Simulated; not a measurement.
C2H5BCl2 can be A, `BCC(Cl)Cl`, or B, `BC(C)(Cl)Cl`.

Computed with an electronic-structure code on PBE0-D4/def2-TZVP structures; ΔE is electronic, products minus reactants. CBS: MP2 limit from def2 TZ/QZ plus the TZ coupled-cluster correction, frozen cores. Functionals use def2-TZVPP. B3LYP here is the variant with VWN-RPA as its local correlation; programs differ in this. Each species was taken in one conformer, which may not be the lowest. Close contacts that the SMILES don't draw, and that count in the energies: Cl···B 2.11 Å in `BC(C)(Cl)Cl`.

A:

```xyz
10

B     0.8768   -1.2292   -0.0250
C     0.2175    0.0629    0.5412
C    -0.7932    0.7234   -0.3585
Cl    0.0039    1.3239   -1.8328
Cl   -1.6470    2.0536    0.4579
H     1.8322   -1.6875    0.5276
H     0.4057   -1.8092   -0.9589
H     0.9574    0.7951    0.8793
H    -0.2914   -0.2651    1.4639
H    -1.5621    0.0320   -0.6946
```

B:

Z-matrix (Å, degrees):
```
B
Cl 1 2.109
C 1 1.558 2 60.1
H 1 1.194 2 106.8 3 -112.2
H 1 1.190 2 107.9 3 114.1
C 3 1.495 1 123.8 2 -103.4
Cl 3 1.748 1 118.9 2 104.5
H 6 1.090 3 110.0 1 30.4
H 6 1.093 3 107.7 1 -87.9
H 6 1.091 3 112.0 1 153.1
```

Q: Which is lower in electronic energy at CCSD(T)/CBS, and by how much? (An estimate is asked.)

A: The calculation gave: B, by 2.9 kcal/mol.

Q: Give E(B) − E(A) in kcal/mol with B3LYP-D4, PBE0-D4, B3LYP, CCSD(T)/def2-TZVPP, PBE-D4, HF/def2-TZVPP, MP2/def2-TZVPP. (Best estimate.)

A: Computed: B3LYP-D4 -3.2, PBE0-D4 -4.5, B3LYP -2.5, CCSD(T)/def2-TZVPP -3.2, PBE-D4 -6.6, HF/def2-TZVPP 4.2, MP2/def2-TZVPP -4.1. The order is the other way round with HF/def2-TZVPP.

Q: Does the order hold for the free energy at 298.15 K (harmonic terms from PBE0-D4)? (An estimate is asked.)

A: The calculation gave: Yes: G(B) − G(A) = -2.0 kcal/mol, for one conformer each.

Largest T1 diagnostic: 0.011.

Leaving LDA and LC-ωPBE aside and taking each functional with its dispersion term where it has one, the values, not all of them listed here, spread over 5.7 kcal/mol, from PBE-D4 to BHLYP-D4. LDA lies −2.2 kcal/mol from PBE without D4. At CCSD(T), def2-SVP lies −1.1 kcal/mol from the extrapolated value and def2-TZVPP −0.3 kcal/mol.

Wall-clock times of runs on species here (10 atoms): PBE-D4/def2-TZVPP single point (2 runs), 2.6 to 2.7 s each; BHLYP-D4/def2-TZVPP single point (2 runs), 3.2 to 3.3 s each; PBE0-D4/def2-TZVPP single point (2 runs), 3.3 s each; B3LYP-D4/def2-TZVPP single point (2 runs), 5 to 5.5 s each; PBE0-D4/def2-TZVP relaxation (2 runs), 34 s each; PBE0-D4/def2-TZVP vibrational analysis (2 runs), 2.4 min each. They ran on 4 threads of Arm Neoverse V1. The hosts were shared, and the program was a development build.
